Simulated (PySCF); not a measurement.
**Two-component Hartree-Fock for Ds¹⁰⁰⁺ (darmstadtium, charge +100)**

Start: [Ne]. Calculated with PySCF 2.14 in an uncontracted even-tempered set (15 s from 120 bohr⁻², ratio 2.4; 14 p from 150 bohr⁻², ratio 2.4; 5 d from 500 bohr⁻², ratio 2.6; 4 f from 760 bohr⁻², ratio 2.6): generalised Hartree-Fock with the X2C-1e Hamiltonian and a Gaussian nucleus; one run each with spin-orbit coupling (SO) switched off, then screened by Boettger's factors.

| spinor shell | electrons | ε, spin-free (eV) | ε, screened SO (eV) | weight of nominal j (screened SO) | rms radius, screened SO (bohr) |
| --- | --- | --- | --- | --- | --- |
| 1s1/2 | 2 | -195154.9 | -194952.6 | 1.000 | 0.0112 |
| 2s1/2 | 2 | -48430.5 | -48377.9 | 1.000 | 0.0454 |
| 2p1/2 | 2 | -39731.6 | -47490.3 | 1.000 | 0.0370 |
| 2p3/2 | 4 | -39731.6 | -37469.8 | 1.000 | 0.0487 |

```json
{"quantity": "E (hartree)", "spin-free": "-27852.96383", "screened SO": "-28097.46384"}
{"quantity": "M_J", "spin-free": "0", "screened SO": "0"}
{"quantity": "⟨J²⟩", "spin-free": "0.000", "screened SO": "0.000"}
{"quantity": "⟨L²⟩", "spin-free": "0.000", "screened SO": "0.247"}
{"quantity": "⟨S²⟩", "spin-free": "0.000", "screened SO": "0.247"}
```

Breit and QED terms are absent; they matter most for the inner s and p1/2 levels.

Densities and radii are taken from the X2C orbitals without a picture-change correction, which distorts them close to the nucleus.

Without spin-orbit coupling the j labels of p, d and f shells carry no meaning; the spin-free column gives the mean over the occupied spinors of each nl shell.

Of two timed runs behind this, the shorter took 5.2 s of wall time and the longer 5.4 s, on one thread of AMD EPYC 7R43. The hosts were shared with other jobs. Work shared with other runs, such as the integrals, isn't counted.
